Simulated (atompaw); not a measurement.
## Cutoff test, Lr (Z = 103), PAW (atompaw)

* Element: lawrencium
* Generator: atompaw 4.2.0.5
* Type: PAW
* Functional: PBE
* Relativity: scalar-relativistic
* Frozen core: [Xe] 4f14 5d10
* Valence charge: 25
* Reference configuration: 5f14 6s2 6p6 6d0 7s2 7p1
* Partial waves: 6s (bound); 7s (bound); 6p (bound); 7p (bound); 6d (bound, empty); 6d channel at 3.9 Ry; 5f (bound); 5f channel at 1.35 Ry
* Local potential: bessel scheme, radius 1.70 bohr
* Core correction: smooth core density matched at 2.00 bohr
* Augmentation charge: besselshape compensation charge, radius 1.80 bohr; PAW radius 2.25 bohr; waves and projectors: bloechl

The pseudo-atom Hamiltonian at the reference potential is diagonalised in spherical Bessel functions j_l(qr) that vanish at 20 bohr, with q² up to the cutoff. All-electron valence levels (Ry): 6s -5.4163, 7s -0.4832, 6p -2.3777, 7p -0.1394, 6d -0.2170, 5f -1.0529.

Question: How do the lowest levels (Ry) of each channel move with the cutoff, and are there ghosts?

Answer:

| cutoff (Ry) | s #1 | s #2 | p #1 | p #2 | p #3 | d #1 | f #1 | Σ f·Δε (mRy) |
| --- | --- | --- | --- | --- | --- | --- | --- | --- |
| 8 | -5.2000 | -0.4603 | -2.1382 | -0.1200 | 0.0278 | -0.1710 | 0.0786 | 17775.4 |
| 15 | -5.4036 | -0.4828 | -2.3664 | -0.1383 | 0.0228 | -0.2137 | -0.6464 | 5785.5 |
| 25 | -5.4162 | -0.4831 | -2.3777 | -0.1394 | 0.0226 | -0.2170 | -0.9703 | 1156.6 |
| 45 | -5.4163 | -0.4832 | -2.3777 | -0.1394 | 0.0226 | -0.2170 | -1.0488 | 57.2 |
| 60 | -5.4163 | -0.4832 | -2.3777 | -0.1394 | 0.0226 | -0.2170 | -1.0525 | 6.0 |
| 90 | -5.4163 | -0.4832 | -2.3777 | -0.1394 | 0.0226 | -0.2170 | -1.0529 | 0.0 |
| 400 | -5.4163 | -0.4832 | -2.3777 | -0.1394 | 0.0226 | -0.2170 | -1.0529 | 0.0 |

Result: no extra level below or beside the all-electron valence levels (s, p, d, f tested); 10 mRy is reached at 60 Ry and 1 mRy at 70 Ry.

Time and hardware: the atompaw run behind this took 8.6 s (wall time) on one thread (processor not recorded).
